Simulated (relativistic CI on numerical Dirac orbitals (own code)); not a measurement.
## Electric-dipole transitions in Mt⁶⁴⁺

Computed by Dirac-Coulomb-Breit CI, separate exchange-only KLI orbitals for each configuration, model QED (radiative potential, 1s self-energy scaled to tabulated hydrogen-like ionisation energies), unscaled Slater integrals (own radial code, finite nucleus).

CI space (outside the closed core [Ar] 3d10): 4s2.4p6.4d9, 4s2.4p6.4d8.4f, 4s2.4p5.4d10, 4s2.4p5.4d9.4f, 4s.4p6.4d10, 4s.4p6.4d9.4f, 4s2.4p6.4d8.5s, 4s2.4p6.4d7.4f.5s, 4s2.4p6.4d8.5p, 4s2.4p5.4d9.5s, 4s2.4p6.4d8.5f, 4s2.4p6.4d7.5s.5p, 4p6.4d10.4f, 4s2.4p5.4d9.5d, 4s2.4p6.4d8.6p, 4p6.4d10.5p, 4p6.4d9.4f2, 4p6.4d8.4f3, 4p5.4d10.4f2, 4p5.4d9.4f3, 4p6.4d8.4f2.5s, 4s2.4p6.4d7.5s2, 4s2.4p6.4d6.4f.5s2, 4s2.4p5.4d7.4f.5s2, 4s.4p6.4d7.4f.5s2, 4p6.4d10.5s, 4p5.4d10.4f.5s. Double excitations out of closed p, d and f shells are left out; levels of such configurations are missing from the list, as are those of other unlisted configurations, and high levels can miss mixing partners. These lack a partner that the ground configuration has and come out too high: 4s2.4p6.4d8.5p, 4s2.4p5.4d9.5s, 4s2.4p6.4d8.5f, 4s2.4p5.4d9.5d, 4s2.4p6.4d8.6p.

```tsv
λ vac (Å)	Lower	Upper	A (s⁻¹)	E lower (Ry)	E upper (Ry)
7.5163	4s2.4p6.4d9 2D_5/2 [1]	4s2.4p5.4d9.5s 2F°_7/2 [291]	1.66e+13	0.000	121.238
8.6276	4s2.4p6.4d9 2D_5/2 [1]	4s2.4p6.4d8.5p 2F°_7/2 [184]	1.76e+13	0.000	105.622
8.6554	4s2.4p6.4d9 2D_3/2 [2]	4s2.4p6.4d8.5p 2D°_3/2 [211]	2.76e+13	9.705	114.988
11.379	4s2.4p6.4d9 2D_3/2 [2]	4s2.4p5.4d10 2P°_1/2 [164]	5.19e+13	9.705	89.786
11.406	4s2.4p6.4d8.4f 2K°_13/2 [37]	4s2.4p5.4d9.4f 2I_11/2 [227]	2.98e+13	36.812	116.703
22.093	4s2.4p6.4d9 2D_5/2 [1]	4s2.4p6.4d8.4f 2P°_3/2 [69]	1.54e+13	0.000	41.248
22.413	4s2.4p6.4d9 2D_5/2 [1]	4s2.4p6.4d8.4f 2D°_5/2 [61]	1.11e+13	0.000	40.658
22.425	4s2.4p6.4d9 2D_5/2 [1]	4s2.4p6.4d8.4f 2F°_7/2 [60]	1.18e+13	0.000	40.636
22.505	4s2.4p6.4d9 2D_3/2 [2]	4s2.4p6.4d8.4f 2F°_5/2 [83]	1.15e+13	9.705	50.196
22.721	4s2.4p6.4d9 2D_3/2 [2]	4s2.4p6.4d8.4f 2D°_3/2 [82]	5.51e+12	9.705	49.812
22.873	4s2.4p6.4d9 2D_3/2 [2]	4s2.4p6.4d8.4f 2D°_3/2 [79]	4.38e+12	9.705	49.545
25.260	4s2.4p6.4d8.4f 4I°_15/2 [15]	4s2.4p5.4d9.4f 4H_13/2 [116]	5.26e+12	29.755	65.831
25.286	4s2.4p6.4d8.4f 2I°_13/2 [6]	4s2.4p5.4d9.4f 2H_11/2 [100]	5.44e+12	27.008	63.047
25.328	4s2.4p6.4d8.4f 4F°_7/2 [5]	4s2.4p5.4d9.4f 4F_5/2 [96]	3.06e+12	26.808	62.787
25.341	4s2.4p6.4d8.4f 4H°_13/2 [18]	4s2.4p5.4d9.4f 4G_11/2 [118]	3.98e+12	30.063	66.023
25.412	4s2.4p6.4d8.4f 4H°_11/2 [9]	4s2.4p5.4d9.4f 4G_9/2 [101]	4.73e+12	27.344	63.204
25.504	4s2.4p6.4d8.4f 4G°_9/2 [7]	4s2.4p5.4d9.4f 2G_7/2 [98]	4.17e+12	27.172	62.902
26.951	4s2.4p6.4d8.4f 2I°_13/2 [6]	4s2.4p5.4d9.4f 2I_13/2 [87]	1.21e+12	27.008	60.820
28.270	4s2.4p6.4d9 2D_5/2 [1]	4s2.4p6.4d8.4f 2F°_7/2 [28]	1.57e+12	0.000	32.234
28.284	4s2.4p6.4d9 2D_5/2 [1]	4s2.4p6.4d8.4f 2F°_5/2 [27]	1.58e+12	0.000	32.219
```

Terms are leading LS components. Brackets give the number of a level in order of energy, since labels repeat. The list gives strong lines, with weight on those to low levels, without lines whose two gauges differ by over a factor of 2.5, among the lowest 400 of 8065 levels, so that lines to higher ones, which can be the strongest, are missing. Levels whose partners in the same complex of configurations lie outside the list can be far off, and so can their lines. Rates are taken at the computed energies, electric ones in the length gauge.

At this charge energies of transitions that change n are usually good to better than 1 %, and those within a shell (Δn = 0) to a few per cent.

LS names give the leading component of a level, which can be under half, so a name can repeat, a term be missing and a line seem to break the LS rules.

Cost: the calculation behind this took 10 s (wall time) on one thread of Arm Neoverse V1. The host was shared with other jobs, which can slow a run.
